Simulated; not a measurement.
The einsteinium ion Es74+, configuration [Ar] 3d7.

Method: scalar-relativistic Kohn-Sham, SCAN, spin-polarised, spherical densities, finite nucleus; open shells are filled with parallel spins first (spin-orbit coupling, left out, can overturn this in heavy ions); meta-GGA in the generalised Kohn-Sham scheme; Fermi nuclear charge, rms radius 5.85 fm (estimated from 0.836 A^(1/3) + 0.57 fm); computed with a radial shooting solver on a logarithmic mesh with Libxc functionals.

Energy parts (eV):
| part | energy |
|---|---|
| total | -760719.86 |
| kinetic | 953645.39 |
| electron-nucleus | -1797666.40 |
| Hartree | 92139.42 |
| exchange-correlation | -8838.27 |

Orbitals (lengths in bohr, moments of r in powers of bohr; <r^-3> diverges for s and p1/2; r(90%) holds 90 % of the orbital's charge):
orbital  occ.  eigenvalue (eV)  r(90%)  <1/r>      <r>  <r^-3>
1s up       1        -144788.8  0.0228  140.9  0.01219       -
1s down     1        -144788.0  0.0228  140.9  0.01219       -
2s up       1        -32352.44  0.0799  33.41  0.05095       -
2s down     1        -32332.90  0.0798  33.42  0.05093       -
2p up       3        -27192.73  0.0794  26.67  0.04848   65940
2p down     3        -27174.39  0.0793  26.68  0.04845   66030
3s up       1        -12055.12   0.188  12.62   0.1283       -
3s down     1        -12024.09   0.188  12.60   0.1284       -
3p up       3        -10605.71   0.197  10.77   0.1326   17890
3p down     3        -10576.27   0.198  10.75   0.1327   17820
3d up       5        -9585.740   0.183  9.892   0.1199    1873
3d down     2        -9550.205   0.184  9.881   0.1200    1870

The highest occupied level is 3d down at -9550.2 eV. For comparison, the ionisation energy in NIST's Atomic Spectra Database is 9530 eV (theoretical). In exact Kohn-Sham theory the highest level is minus the ionisation energy, but local and semilocal functionals leave it too shallow, through self-interaction and a potential that decays too fast; potentials with the right tail come closer. Spin moment in Bohr magnetons: 3. The electron density at the nucleus is 1.245e+07 e/bohr^3 (large components only).

The calculation behind this needed 0.13 s of wall time on one thread (processor not recorded).
